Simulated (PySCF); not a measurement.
FGeH7Si2. Atoms are numbered in the order given.

```xyz
11

Si     0.5962     1.9737     0.0000
F     -0.1527     3.4251     0.0000
Si    -0.9708     0.2334     0.0000
Ge     0.1880    -1.8504     0.0000
H      1.4592     1.8978    -1.2159
H      1.4592     1.8978     1.2159
H     -1.8381     0.3219     1.2161
H     -1.8381     0.3219    -1.2161
H      1.0813    -1.9633    -1.2454
H      1.0813    -1.9633     1.2454
H     -0.8024    -3.0243     0.0000
```
Charge 0, spin multiplicity 1.

Coordinates come from a r2SCAN-D4/def2-SVP optimisation. The structure was generated by enumeration, and PubChem lists no compound with its InChIKey, so it may never have been made. One conformer was computed; it need not be the lowest.

Calculation: ωB97X/def2-TZVP (PySCF).

ESP charges are fitted to the potential on shells at 1.4 to 2.0 van der Waals radii. Atomic charges (e):

```tsv
atom	Löwdin	Mulliken	meta-Löwdin	ESP fit
Si1	0.10	0.43	0.74	[?]
F2	-0.04	-0.33	-0.51	[?]
Si3	0.00	-0.03	0.12	0.04
Ge4	0.23	-0.03	0.15	0.03
H5	-0.04	-0.04	-0.11	-0.07
H6	-0.04	-0.04	-0.11	-0.07
H7	-0.02	-0.01	-0.07	-0.02
H8	-0.02	-0.01	-0.07	-0.02
H9	-0.06	0.02	-0.05	[?]
H10	-0.06	0.02	-0.05	[?]
H11	-0.05	0.02	-0.05	[?]
```

### Question
Fill in the missing entries. (An estimate is asked for; the answer gives what the named calculation found.)

### Answer

- Si1, ESP fit: 0.42
- F2, ESP fit: -0.26
- H9, ESP fit: -0.02
- H10, ESP fit: -0.02
- H11, ESP fit: -0.01
